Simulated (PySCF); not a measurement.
Input for PySCF (iodoethane with one C–H bond of the methyl group stretched to 1.3 times its normal length):
```python
from pyscf import gto, scf, dft

mol = gto.Mole()
mol.atom = '''
    C    -2.412823   -0.334392   -0.197349
    C    -1.092972   -1.035023   -0.421310
    I     0.589374    0.225239    0.102135
    H    -2.573415    0.027778    1.160575
    H    -3.226176   -1.005025   -0.473460
    H    -2.487228    0.564973   -0.805280
    H    -1.000851   -1.924774    0.196018
    H    -0.951449   -1.300541   -1.465680
'''
mol.basis = 'def2-svp'
mol.ecp = {'I': 'def2-svp'}
mol.charge = 0
mol.spin = 0
mol.verbose = 4
mol.build()

mf = dft.RKS(mol)
mf.xc = 'blyp'
mf.kernel()
mf.analyze()
```

Question: What does this run give for the number of basis functions, nuclear repulsion energy, HOMO energy, HOMO-LUMO gap, total energy, dipole moment?

Answer: 
The number of basis functions is 79, the nuclear repulsion energy comes out as 119.7427 Eh and the HOMO energy is -5.75 eV. The HOMO-LUMO gap comes out as 4.27 eV, the total energy comes out as -376.7175 Eh and the dipole moment is 1.79 D.
